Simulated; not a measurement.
Reaction (formal exchange of groups at the Al–O bond): `C[O][Al]([F])[O][SiH3]` + CH₄ → `C[O][Al]([CH3])[F]` + `O[SiH3]`

Isolated molecules relaxed with PBE0-D4/def2-TZVP; ΔE leaves out vibrations. CBS: MP2 limit from def2 TZ/QZ plus the TZ coupled-cluster correction, frozen cores. This one scheme is used for every species. DFT in def2-TZVPP. Each species was taken in one conformer, which may not be the lowest.

`C[O][Al]([F])[O][SiH3]`:

Z-matrix (Å, degrees):
```
C
O 1 1.400
H 1 1.094 2 109.9
H 1 1.096 2 112.6 3 -120.7
H 1 1.094 2 109.8 3 118.7
Al 2 1.668 1 134.6 3 120.4
O 6 1.669 2 122.3 1 -0.1
F 6 1.638 2 117.9 1 179.9
Si 7 1.626 6 170.0 2 179.1
H 9 1.487 7 109.6 6 -168.2
H 9 1.486 7 110.0 6 72.1
H 9 1.486 7 110.3 6 -48.3
```

CH₄:

Cartesian coordinates in Å:
```
C 0.000 0.000 0.000
H 0.296 0.479 0.933
H -0.373 -1.003 0.208
H 0.861 -0.063 -0.665
H -0.784 0.587 -0.477
```

`C[O][Al]([CH3])[F]`:

Cartesian coordinates in Å:
```
C 1.881 1.105 0.594
O 0.568 0.736 0.285
Al -0.218 -0.662 -0.207
C -2.121 -0.690 -0.526
F 0.689 -2.030 -0.413
H 2.209 1.912 -0.069
H 1.933 1.474 1.624
H 2.585 0.271 0.493
H -2.339 -0.964 -1.562
H -2.613 -1.434 0.107
H -2.574 0.283 -0.327
```

`O[SiH3]`:

Z-matrix (Å, degrees):
```
Si
O 1 1.648
H 1 1.489 2 111.7
H 1 1.489 2 111.7 3 120.9
H 1 1.481 2 105.9 3 -119.6
H 2 0.957 1 117.9 3 -60.5
```

```json
{"level": "PBE0-D4", "ΔE (kcal/mol)": "34.1"}
{"level": "MP2/CBS(def2)", "ΔE (kcal/mol)": "37.0"}
```

**Question.** What does CCSD(T)/CBS give? (Estimate.)

**Answer.** The program gave: +36.5 kcal/mol. The listed levels differ from it by -2.4, 0.5 kcal/mol.

Largest T1 diagnostic among the species: 0.012.

The D4 term adds +0.8 kcal/mol with B3LYP and +0.5 kcal/mol with PBE0; it sums over pairs of atoms, weighted by their polarisabilities, and B3LYP, whose exchange is more repulsive, gets the larger term. From PBE to PBE0 (25 % exact exchange), in def2-TZVPP and without D4, ΔE moves by +1.7 kcal/mol. In def2-TZVPP, CCSD(T) changes the Hartree–Fock value by −4.2 kcal/mol (the triples alone add −0.7 kcal/mol) and MP2 changes it by −3.7 kcal/mol.

B3LYP here is the variant with VWN-RPA as its local correlation; programs differ in this.

CCSD(T)/CBS has its own doubt, a few kJ/mol and more with outer-core shells, so smaller differences from it don't rank the levels.

Wall times of runs on species here (5 to 12 atoms): PBE0-D4/def2-TZVPP single point (4 runs), 0.25 to 1.9 s each on 2 to 4 threads, plus one NVIDIA H100 GPU for one of the runs; CCSD(T)/def2-TZVPP single point (4 runs), 0.55 s to 1.8 min each on 2 to 4 threads, plus one NVIDIA H100 GPU for one of the runs; PBE0-D4/def2-TZVP relaxation (4 runs), 0.85 to 46 s each on 2 to 4 threads, plus one NVIDIA H100 GPU for one of the runs; PBE0-D4/def2-TZVP vibrational analysis (3 runs), 1.7 s to 1.7 min each on 2 to 4 threads. They ran on AMD EPYC 7R13 or Arm Neoverse V2 (where recorded). Some hosts and some GPUs were shared with other jobs. The program was a development build.
